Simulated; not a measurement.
A set of 12 reactions (ligand exchange), with CCSD(T)/CBS values in kJ/mol:

```
                                                                              reaction      ΔE
                                  `N[BH][SnH3]` + `[SiH3]S` → `[SiH3][S][SnH3]` + `BN`   -73.7
          `[SiH3]OC[TeH]` + `C[O][Al]([OH])[F]` → `C[O][Al]([F])[O][SiH3]` + `OC[TeH]`   -21.7
                   `CC1=[C]([AlH2])C1` + `CC(C)(C)O` → `CC(C)(C)[O][AlH2]` + `CC1=CC1`   -92.3
          `ClB(Cl)[SiH2][GeH3]` + `[SiH3][SeH]` → `[SiH3][Se][GeH3]` + `[SiH3]B(Cl)Cl`   -37.5
                                   `N[SiH2][SnH3]` + `CSS` → `CS[S][SnH3]` + `N[SiH3]`   -42.3
                                 `NCC[CH2][AlH2]` + `CCNC` → `CC[N](C)[AlH2]` + `CCCN`  -108.3
                             `CC(N)([SiH3])S` + `CC(C)=N` → `CC(C)=N[SiH3]` + `CC(N)S`   -28.6
                                `O=C[NH][GeH3]` + `OC(O)F` → `OC(F)[O][GeH3]` + `NC=O`   -15.2
                              `C[O][Mg][O][SiH3]` + CH₃OH → `C[O][Mg][O]C` + `O[SiH3]`    42.3
`[SiH3]O[SiH](Cl)Cl` + `[OH][SnH]([F])[F]` → `[F][SnH]([F])[O][SiH3]` + `O[SiH](Cl)Cl`     3.8
                                               `BC1C=N1` + `BNC` → `BN(B)C` + `C1=NC1`   -74.2
                                               `SBS` + `O[SiH2]F` → `F[SiH2]OBS` + H₂S   -39.6
```

Isolated molecules relaxed with PBE0-D4/def2-TZVP; ΔE leaves out vibrations. CBS: MP2 limit from def2 TZ/QZ plus the TZ coupled-cluster correction, frozen cores. This one scheme is used for every species. DFT in def2-TZVPP. Elements past krypton have def2 core potentials. For Ge, Mg, Se, Sn, Te outer-core shells are correlated without core-valence functions, which leaves a few kJ/mol of doubt a bond. Scalar relativity is left out up to krypton. One conformer a species, not always the lowest.

Q: Give the mean, mean absolute and largest difference (level minus CCSD(T)/CBS, kJ/mol) for: PBE0-D4, ωB97X-V, B2PLYP, PBE, r2SCAN, HF/def2-TZVPP, MP2/def2-TZVPP, SCS-MP2/def2-TZVPP, CCSD/def2-TZVPP, CCSD(T)/def2-TZVPP, SCS-MP2/def2-QZVPP, HF/CBS(def2), MP2/CBS(def2), CCSD/CBS(def2). (Estimate.)

A: The calculation gave: 
| level | mean | mean absolute | largest |
| --- | --- | --- | --- |
| PBE0-D4 | 3.3 | 4.6 | 8.9 |
| ωB97X-V | -0.5 | 2.5 | -6.0 |
| B2PLYP | -1.4 | 2.8 | -6.2 |
| PBE | 5.7 | 7.8 | 13.4 |
| r2SCAN | 1.4 | 3.9 | 8.8 |
| HF/def2-TZVPP | -8.2 | 8.2 | -22.4 |
| MP2/def2-TZVPP | -0.9 | 2.1 | -5.1 |
| SCS-MP2/def2-TZVPP | -2.4 | 2.5 | -6.5 |
| CCSD/def2-TZVPP | -0.5 | 2.4 | 6.3 |
| CCSD(T)/def2-TZVPP | 0.4 | 1.4 | 5.9 |
| SCS-MP2/def2-QZVPP | -2.8 | 2.9 | -6.9 |
| HF/CBS(def2) | -8.9 | 9.0 | -23.5 |
| MP2/CBS(def2) | -1.3 | 2.7 | -6.9 |
| CCSD/CBS(def2) | -0.9 | 1.4 | -3.3 |

The largest T1 diagnostic in the set is 0.016, for `NC=O` (customary mark 0.02).

CCSD(T)/CBS is a level of theory with its own doubt, and the functionals carry their triple-zeta basis error, so these figures describe this set and don't rank the functionals.

Wall times of runs on species here (3 to 17 atoms): PBE0-D4/def2-TZVPP single point (48 runs), 0.25 to 11 s each on 2 to 4 threads, plus one NVIDIA H100 GPU for 3 of the runs; wB97X-V/def2-TZVPP single point (48 runs), 0.45 to 17 s each on 2 to 4 threads, plus one NVIDIA H100 GPU for 3 of the runs; MP2/def2-QZVPP single point (40 runs), 3.4 to 62 s each on 2 to 4 threads, plus one NVIDIA H100 GPU for 3 of the runs; CCSD(T)/def2-QZVPP single point (7 runs), 8 s to 1.9 min each on 2 to 4 threads, plus one NVIDIA H100 GPU for 3 of the runs; CCSD(T)/def2-TZVPP single point (48 runs), 0.3 s to 18 min each on 2 to 4 threads, plus one NVIDIA H100 GPU for 6 of the runs; PBE0-D4/def2-TZVP vibrational analysis (36 runs), 2.9 s to 4.8 min each on 2 to 4 threads. They ran on various AMD EPYC, Arm Neoverse and Intel Xeon processors (where recorded). Some hosts and some GPUs were shared, so the times are rough. The program was a development build.
